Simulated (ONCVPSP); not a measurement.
# Configuration tests for Be (Z = 4) (ONCV)

ONCVPSP 4.0.1 input, shortened (lines: element, Z, core and valence counts, functional; n l f; lmax; l rc ep ncon nbas qcut; lloc lpopt rc5 dvloc0; l nproj debl; icmod fcfact rcfact), PBE, scalar-relativistic:

```
  Be 4.00    1    1        4      upf
    1    0    2.00
    2    0    1.00
    1
    0    1.40    0.00    4    9    3.80
    1    1.20    0.12    4    8    5.50
    4    5    0.95    0.00
    0    1    0.90
    1    2    3.90
    0    0.00    0.00
```

Energies are relative to the spin-unpolarised reference configuration 2s1; without spin polarisation the order of configurations can differ from experiment. Not all tests gave a result: 1 of 4 tests not solved or not reliable.

```json
{"valence configuration": "2s2", "charge": "0", "ΔE all-electron (eV)": "-9.551", "error AE − PS (meV)": "+13"}
{"valence configuration": "2s1.5", "charge": "+0.5", "ΔE all-electron (eV)": "-5.790", "error AE − PS (meV)": "+5.1"}
{"valence configuration": "2s1 2p1", "charge": "0", "ΔE all-electron (eV)": "-5.938", "error AE − PS (meV)": "+33"}
```

Levels in the configuration 2s1.5:

| level | all-electron (eV) | pseudo (eV) |
| --- | --- | --- |
| 2s | -9.498 | -9.513 |

Run time: the ONCVPSP run behind this took 2.2 s (wall time) on one thread (processor not recorded).
